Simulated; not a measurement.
`CC[Si]OC` + `F[SiH3]` → `CO[SiH]` + `CC[SiH2]F` at 700 K and 1 bar (redistribution).

Gas-phase electronic energies from the program, PBE0-D4/def2-TZVP geometries. CCSD(T)/CBS adds triple-zeta CCSD(T) − MP2 to the extrapolated MP2 energy (def2 sets, frozen cores). This one scheme is used for every species. Each species was taken in one conformer, which may not be the lowest.

```
    species  CCSD(T)/CBS energy (Eh)  H − E (kJ/mol)  S (J/(mol·K))
 `CC[Si]OC`               -483.21274           365.8          481.9
  `F[SiH3]`               -390.72345           108.4          291.4
  `CO[SiH]`               -404.67988           177.5          349.5
`CC[SiH2]F`               -469.26003           295.3          427.7
```

H − E and S are ideal-gas, rigid-rotor, harmonic terms from PBE0-D4/def2-TZVP, for one conformer and one mirror image of each species. 1 Eh = 2625.50 kJ/mol, R = 8.31446 J/(mol·K).

By hand: ΔE, ΔH, ΔS and ΔG.

ΔE = (-404.67988) + (-469.26003) − (-483.21274) − (-390.72345) = -0.00372 Eh = -9.8 kJ/mol. Δ(H − E) = 177.5 + 295.3 − 365.8 − 108.4 = -1.4, so ΔH = -11.2 kJ/mol. ΔS = 349.5 + 427.7 − 481.9 − 291.4 = 3.9 J/(mol·K). ΔG = -11.2 − 700 × (3.9)/1000 = -13.9 kJ/mol.

By hand: the equilibrium constant, and the temperature at which ΔG would vanish if ΔH and ΔS stayed fixed.

log₁₀ K = −ΔG/(RT ln 10) = 1.0. ΔH and −TΔS have one sign here, so there is no such temperature. One of them is within its doubt of zero, so this could turn.

The number of gas molecules stays the same, so ΔS is small and ΔH decides. A doubt of 5 kJ/mol in ΔE shifts log₁₀ K by 0.4 here. Other conformers and mirror images would add mixing entropy, several J/(mol·K) or more a flexible species. These are equilibria of isolated gas molecules and say nothing of rates. Largest T1 diagnostic: 0.015 (customary marks: 0.02 for closed shells, 0.045 for open ones).

Wall times of runs on species here (5 to 13 atoms): PBE0-D4/def2-TZVP relaxation (4 runs), 2.8 to 25 s each on 2 to 4 threads, plus one NVIDIA H100 GPU for one of the runs; PBE0-D4/def2-TZVP vibrational analysis (4 runs), 7.5 s to 2.6 min each on 2 to 4 threads, plus one NVIDIA H100 GPU for one of the runs. The processor was AMD EPYC 7R13 (where recorded). Some hosts and some GPUs were shared, so the times are rough. The program was a development build.
